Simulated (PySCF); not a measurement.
## Relativistic effects on the NMR shieldings of `[Si](Br)(Br)(I)I`, Br2I2Si

Geometry:
```csv
atom,x (Å),y (Å),z (Å)
Br1,2.020,-0.966,0.132
Si2,0.042,0.012,0.002
Br3,0.267,2.140,0.551
I4,-0.801,-0.155,-2.273
I5,-1.494,-1.067,1.546
```

[PySCF integrals, density fitting: GIAO shieldings; PBE/pcSseg-1 (x2c-TZVPall-2c with s functions decontracted on Br, x2c-TZVPall-2c with s functions decontracted on I), no solvent, finite nuclei, PBE0-D3(BJ)/def2-SVP geometry]

Equivalent atoms are averaged.

Isotropic shieldings, spin-free X2C:
```json
{"atoms": "I4/I5", "σ (ppm)": "3161"}
{"atoms": "Br1/Br3", "σ (ppm)": "1774"}
```

**Question.** Give the shieldings of the two-component calculation and the changes.

**Answer.** 
```csv
atoms,place against the nearest atom past Zn,spin change,"σ, full (ppm)"
I4/I5,itself,+1318,4479
Br1/Br3,itself,+341,2115
```

Spin change: spin–orbit X2C less spin-free X2C; at a heavy nucleus it also holds the spin-dependent field terms, which shield all compounds of the element alike (a few ppm at F already).

**Question.** How much does spin–orbit coupling lower the total energy, and what happens to the HOMO–LUMO gap?

**Answer.** With screened-nuclear spin–orbit coupling the energy falls by 70.8 eV, nearly all of it in the cores of the heavy atoms; the gap goes from 3.64 to 3.46 eV.

Run times: of two timed runs behind this (inputs of 5 atoms), the shorter took 48 s of wall time and the longer 3.3 min, on one thread of AMD EPYC 7R43. The hosts were shared, so the times are rough.
